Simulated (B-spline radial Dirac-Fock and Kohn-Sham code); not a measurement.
# Np⁶⁺: M5-N45N45 lines in intermediate coupling

System: the Np⁶⁺ ion in the configuration [Rn] 5f1.

Input of the calculation (task.json; shells as n, l, electrons):

```json
{"items": [{
  "Z": 93,
  "q": 6,
  "cfg": [[1, 0, 2], [2, 0, 2], [2, 1, 6], [3, 0, 2], [3, 1, 6], [3, 2, 10], [4, 0, 2], [4, 1, 6], [4, 2, 10], [4, 3, 14], [5, 0, 2], [5, 1, 6], [5, 2, 10], [5, 3, 1], [6, 0, 2], [6, 1, 6]],
  "A": 237,
  "rrms": 5.7436,
  "do": ["binding", "quiet", "double"]
}]}
```

Run with: `python xray_run.py task.json out`

Method: multi-electron Dirac-Fock with separately optimised hole states, Breit and Lamb-shift corrections added in first order. Computed with a radial B-spline solver. The two-hole levels come from diagonalising the Coulomb interaction among the jj configurations; intensities are independent-particle Coulomb rates. Kinetic energies are from the vacuum level. Correlation and solid-state effects are left out. Open outer shells are spectators and are not coupled to the holes.

```tsv
kinetic energy (eV)	J	leading jj holes (weight)	leading LS term (weight)	intensity (%)
1884.8	0	N4N4 (0.99)	³P0 (0.51)	0.2
1896.9	2	N4N4 (1.00)	³F2 (0.61)	0.6
1937.1	4	N4N5 (0.99)	¹G4 (0.85)	21.5
1937.9	1	N4N5 (1.00)	³P1 (1.00)	6.3
1940.0	2	N4N5 (1.00)	³P2 (0.51)	9.9
1944.7	3	N4N5 (1.00)	³F3 (1.00)	10.4
1974.5	0	N5N5 (0.99)	¹S0 (0.51)	5.5
1984.4	2	N5N5 (1.00)	¹D2 (0.49)	18.9
1988.7	4	N5N5 (0.99)	³F4 (0.85)	26.7
```

The strongest line, by its leading LS label ³F4, lies at 1988.7 eV. The mean weight of the leading component is 1.00 in jj and 0.70 in LS coupling, so jj labels describe these levels better.
